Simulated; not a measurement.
Born–Oppenheimer molecular dynamics of H$_{4}$OSSi$_{2}$ (8 atoms, charge 0, multiplicity 1). It starts at the highest image of a converged band. Of that band: Neighbouring images differ by up to 1.6 eV, so the band resolves the path poorly. A vibrational analysis at the climbing image gives one clearly imaginary mode, 1175i cm⁻¹: a first-order saddle point.

Method: UKS PBE-D4/6-31G*.

```
ensemble                      : NVE (velocity Verlet)
time step                     : 0.5 fs
steps asked                   : 200
starting velocities drawn for : 300 K
seed                          : 6316
```

Frames 1 fs apart, positions in Å, forces in eV/Å.

Velocities at 25.0 fs (Å/ps):

```
S -2.64 -1.03 2.58
Si 1.22 2.86 4.73
O -0.14 -0.06 -6.18
Si 1.51 -2.01 1.50
H 4.63 37.93 -95.21
H -14.19 -22.15 -44.12
H 9.85 0.85 0.79
H 9.59 -6.39 -19.25
```

```xyz
8
Properties=species:S:1:pos:R:3:forces:R:3 time_fs=25.0 energy_less_start_eV=-0.603 T=1076
S -2.132 0.946 -0.812 -0.40 0.32 -0.42
Si -0.423 1.144 0.596 -1.06 -0.80 0.14
O 0.774 0.111 0.140 0.80 -0.77 -0.26
Si 1.431 -1.223 -0.680 -0.38 0.57 0.25
H -3.144 0.020 -0.517 1.12 0.42 0.49
H 0.140 2.514 0.428 -0.12 0.29 -0.26
H 2.245 -1.997 0.333 -0.11 -0.01 -0.11
H 0.313 -2.048 -1.293 0.16 -0.02 0.16
8
Properties=species:S:1:pos:R:3:forces:R:3 time_fs=26.0 energy_less_start_eV=-0.544 T=1000
S -2.135 0.945 -0.809 0.46 1.20 -0.74
Si -0.422 1.147 0.600 -1.17 -1.25 0.14
O 0.775 0.111 0.133 0.74 -0.75 -0.22
Si 1.432 -1.225 -0.678 -0.39 0.55 0.22
H -3.135 0.059 -0.610 0.29 -0.42 0.82
H 0.126 2.494 0.382 0.01 0.64 -0.30
H 2.255 -1.996 0.333 -0.14 0.00 -0.13
H 0.323 -2.054 -1.311 0.20 0.02 0.21
8
Properties=species:S:1:pos:R:3:forces:R:3 time_fs=27.0 energy_less_start_eV=-0.428 T=851
S -2.138 0.945 -0.807 1.44 2.14 -0.90
Si -0.421 1.149 0.605 -1.20 -1.55 0.11
O 0.775 0.110 0.127 0.67 -0.70 -0.16
Si 1.433 -1.227 -0.677 -0.39 0.53 0.19
H -3.123 0.094 -0.695 -0.68 -1.32 1.00
H 0.111 2.480 0.334 0.09 0.86 -0.34
H 2.263 -1.996 0.332 -0.16 0.01 -0.14
H 0.336 -2.061 -1.328 0.21 0.04 0.25
8
Properties=species:S:1:pos:R:3:forces:R:3 time_fs=28.0 energy_less_start_eV=-0.313 T=705
S -2.140 0.945 -0.805 2.11 2.77 -0.87
Si -0.421 1.151 0.610 -1.13 -1.64 0.05
O 0.776 0.109 0.120 0.60 -0.64 -0.10
Si 1.435 -1.228 -0.675 -0.37 0.53 0.16
H -3.118 0.116 -0.770 -1.35 -1.94 0.98
H 0.097 2.474 0.282 0.10 0.88 -0.35
H 2.269 -1.995 0.330 -0.15 0.00 -0.13
H 0.350 -2.067 -1.342 0.20 0.05 0.26
8
Properties=species:S:1:pos:R:3:forces:R:3 time_fs=29.0 energy_less_start_eV=-0.269 T=647
S -2.141 0.946 -0.803 2.05 2.78 -0.75
Si -0.421 1.152 0.615 -0.98 -1.52 -0.06
O 0.777 0.107 0.114 0.52 -0.57 -0.04
Si 1.436 -1.230 -0.673 -0.34 0.53 0.13
H -3.125 0.120 -0.836 -1.32 -1.94 0.87
H 0.085 2.476 0.228 0.03 0.69 -0.29
H 2.274 -1.994 0.326 -0.13 -0.01 -0.11
H 0.366 -2.072 -1.353 0.17 0.04 0.25
8
Properties=species:S:1:pos:R:3:forces:R:3 time_fs=30.0 energy_less_start_eV=-0.282 T=663
S -2.142 0.947 -0.802 1.32 2.22 -0.69
Si -0.422 1.153 0.620 -0.77 -1.24 -0.24
O 0.779 0.106 0.107 0.45 -0.48 0.03
Si 1.437 -1.231 -0.671 -0.30 0.55 0.10
H -3.144 0.106 -0.893 -0.64 -1.39 0.82
H 0.072 2.485 0.170 -0.08 0.36 -0.17
H 2.278 -1.993 0.321 -0.10 -0.04 -0.07
H 0.384 -2.077 -1.363 0.11 0.01 0.23
8
Properties=species:S:1:pos:R:3:forces:R:3 time_fs=31.0 energy_less_start_eV=-0.284 T=665
S -2.143 0.950 -0.801 0.37 1.46 -0.73
Si -0.423 1.153 0.624 -0.55 -0.91 -0.46
O 0.781 0.103 0.101 0.38 -0.39 0.10
Si 1.437 -1.232 -0.670 -0.25 0.57 0.08
H -3.170 0.079 -0.943 0.26 -0.64 0.85
H 0.059 2.497 0.111 -0.19 -0.01 0.01
H 2.281 -1.992 0.316 -0.05 -0.06 -0.03
H 0.403 -2.083 -1.369 0.03 -0.03 0.18
8
Properties=species:S:1:pos:R:3:forces:R:3 time_fs=32.0 energy_less_start_eV=-0.237 T=605
S -2.143 0.952 -0.799 -0.43 0.80 -0.81
Si -0.424 1.153 0.629 -0.36 -0.60 -0.69
O 0.783 0.101 0.094 0.30 -0.29 0.16
Si 1.438 -1.233 -0.668 -0.19 0.58 0.07
H -3.193 0.046 -0.984 1.00 0.01 0.94
H 0.044 2.509 0.052 -0.28 -0.35 0.19
H 2.283 -1.993 0.310 0.00 -0.08 0.01
H 0.422 -2.088 -1.375 -0.05 -0.07 0.13
8
Properties=species:S:1:pos:R:3:forces:R:3 time_fs=33.0 energy_less_start_eV=-0.162 T=509
S -2.143 0.955 -0.799 -0.95 0.34 -0.87
Si -0.425 1.153 0.633 -0.22 -0.35 -0.92
O 0.785 0.098 0.088 0.23 -0.19 0.23
Si 1.439 -1.233 -0.666 -0.13 0.58 0.05
H -3.206 0.013 -1.016 1.47 0.45 1.01
H 0.026 2.518 -0.005 -0.33 -0.62 0.37
H 2.285 -1.994 0.305 0.05 -0.10 0.05
H 0.440 -2.094 -1.379 -0.12 -0.11 0.07
8
Properties=species:S:1:pos:R:3:forces:R:3 time_fs=34.0 energy_less_start_eV=-0.097 T=426
S -2.144 0.959 -0.798 -1.21 0.06 -0.90
Si -0.426 1.153 0.637 -0.13 -0.19 -1.12
O 0.788 0.096 0.082 0.16 -0.08 0.29
Si 1.440 -1.234 -0.664 -0.07 0.54 0.04
H -3.206 -0.017 -1.039 1.69 0.70 1.06
H 0.005 2.520 -0.059 -0.34 -0.79 0.53
H 2.288 -1.995 0.300 0.09 -0.10 0.07
H 0.458 -2.101 -1.382 -0.19 -0.14 0.03
8
Properties=species:S:1:pos:R:3:forces:R:3 time_fs=35.0 energy_less_start_eV=-0.072 T=393
S -2.145 0.962 -0.798 -1.27 -0.07 -0.88
Si -0.427 1.152 0.641 -0.09 -0.09 -1.29
O 0.790 0.093 0.076 0.09 0.02 0.36
Si 1.440 -1.234 -0.662 -0.01 0.46 0.02
H -3.189 -0.039 -1.052 1.72 0.79 1.06
H -0.019 2.516 -0.107 -0.32 -0.87 0.66
H 2.292 -1.998 0.295 0.12 -0.09 0.08
H 0.473 -2.109 -1.385 -0.23 -0.15 -0.01
8
Properties=species:S:1:pos:R:3:forces:R:3 time_fs=36.0 energy_less_start_eV=-0.095 T=423
S -2.147 0.965 -0.798 -1.16 -0.05 -0.81
Si -0.428 1.151 0.644 -0.09 -0.06 -1.43
O 0.793 0.090 0.070 0.02 0.13 0.42
Si 1.441 -1.234 -0.660 0.03 0.34 0.00
H -3.156 -0.054 -1.054 1.58 0.73 1.02
H -0.046 2.503 -0.150 -0.26 -0.87 0.75
H 2.297 -2.002 0.291 0.12 -0.07 0.07
H 0.487 -2.119 -1.388 -0.24 -0.14 -0.02
```

Of the whole run (100 fs, mean temperature of the second half 751 K): The conserved energy stayed within 0.18 meV per atom of its start (net change 0.046 meV per atom), so the integration is sound. The system heated up, since it started high on the potential surface and ran downhill. A run of 0.1 ps of so small a system gives no equilibrium averages.

Time of the run: 8.3 min on 2 threads of Arm Neoverse V2, with other jobs on the host, peak memory 0.18 GiB.
